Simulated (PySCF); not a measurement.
CdMe(SMe) (SMILES C[S][Cd][CH3]): shieldings with and without spin–orbit coupling

Geometry (Å), atoms numbered from 1 in this order:
```xyz
10

Cd    0.3167   -0.6898    0.5080
C     0.2175   -0.5412    2.6083
H    -0.8249   -0.4188    2.9366
H     0.8033    0.3210    2.9591
H     0.6257   -1.4527    3.0699
S     0.4519   -0.9096   -1.8364
C    -0.2578    0.6632   -2.4414
H    -1.3008    0.8040   -2.1240
H    -0.2437    0.6115   -3.5394
H     0.3368    1.5358   -2.1362
```

Level of theory for the GIAO shieldings: PBE0/pcSseg-1 (x2c-TZVPall-2c with s functions decontracted on Cd), gas phase, Gaussian nuclear model, structure from PBE0-D3(BJ)/def2-SVP (PySCF 2.14 with density-fitted X2C routines).

Equivalent atoms are averaged.

Isotropic shieldings, scalar-relativistic X2C:
| atoms | σ (ppm) |
| --- | --- |
| Cd1 | 3266 |
| C2 | 194.6 |
| C7 | 172.8 |
| H3/H4/H5 | 31.22 |
| H8/H9/H10 | 29.20 |

Question: What does spin–orbit coupling add to each value?

Answer: 
| atoms | place against the nearest atom past Zn | spin change | σ, full (ppm) |
| --- | --- | --- | --- |
| Cd1 | itself | +732 | 3998 |
| C2 | bonded | -5.2 | 189.4 |
| C7 | 2 bonds away | +2.8 | 175.6 |
| H3/H4/H5 | 2 bonds away | -0.05 | 31.17 |
| H8/H9/H10 | 3 bonds away | -0.05 | 29.15 |

Spin change: spin–orbit X2C less spin-free X2C; at a heavy nucleus it also holds the spin-dependent field terms, which shield all compounds of the element alike (a few ppm at F already). Among H and C the largest spin change is at C2 (bonded): deshielded by 5.2 ppm, so its chemical shift rises against a spin-free estimate.

Question: How much does spin–orbit coupling lower the total energy, and what happens to the HOMO–LUMO gap?

Answer: With screened-nuclear spin–orbit coupling the energy falls by 17.2 eV, nearly all of it in the cores of the heavy atoms; the gap stays at 5.69 eV.

Of two timed runs behind this (inputs of 10 atoms), the shorter took 25 s of wall time and the longer 71 s, on one thread of Intel Xeon 6975P-C. The hosts were shared with other jobs, which can slow a run.
